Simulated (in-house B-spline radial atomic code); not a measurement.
The outermost shell (largest non-relativistic mean radius) with and without relativity; Dirac values are averaged over j. Computed with an all-electron radial atomic-structure program (B-spline basis): non-relativistic Hartree-Fock and Dirac-Hartree-Fock, averages of the configuration (point nuclei without relativity, finite nuclei with it).

| ion | configuration | outermost shell | radius non-relativistic (bohr) | radius Dirac (bohr) | radius change (%) | level non-relativistic (eV) | level Dirac (eV) | spin-orbit splitting (eV) |
| --- | --- | --- | --- | --- | --- | --- | --- | --- |
| B4+ | 1s1 | 1s | 0.3 | 0.29987 | -0.044384 | -340.142 | -340.26 | - |
| O4+ | [He] 2s2 | 2s | 0.93594 | 0.93503 | -0.097072 | -111.314 | -111.41 | - |
| Cu4+ | [Ar] 3d7 | 3d | 0.79592 | 0.79864 | 0.34147 | -84.269 | -83.764 | 0.36988 |
| Ga4+ | [Ar] 3d9 | 3d | 0.7348 | 0.73736 | 0.34848 | -90.144 | -89.554 | 0.54819 |
| Br4+ | [Ar] 3d10 4s2 4p1 | 4p | 1.7176 | 1.7092 | -0.49241 | -58.378 | -58.555 | 0.76628 |
| Ag4+ | [Kr] 4d7 | 4d | 1.1881 | 1.1958 | 0.64884 | -69.074 | -68.264 | 0.73777 |
| Ho4+ | [Xe] 4f9 | 5p | 1.4509 | 1.4115 | -2.7142 | -75.672 | -77.672 | 6.3363 |
| Bi4+ | [Xe] 4f14 5d10 6s1 | 6s | 2.2112 | 1.991 | -9.9565 | -48.544 | -54.524 | - |
| Ra4+ | [Xe] 4f14 5d10 6s2 6p4 | 6p | 2.0124 | 1.9393 | -3.6367 | -53.784 | -55.429 | 7.0418 |
| Pu4+ | [Rn] 5f4 | 6p | 1.7464 | 1.6568 | -5.1298 | -64.112 | -67.832 | 12.378 |

Timing: 20 timed runs behind this took 0.01 to 2.7 s of wall time each (median 0.18 s), on one thread (processor not recorded).
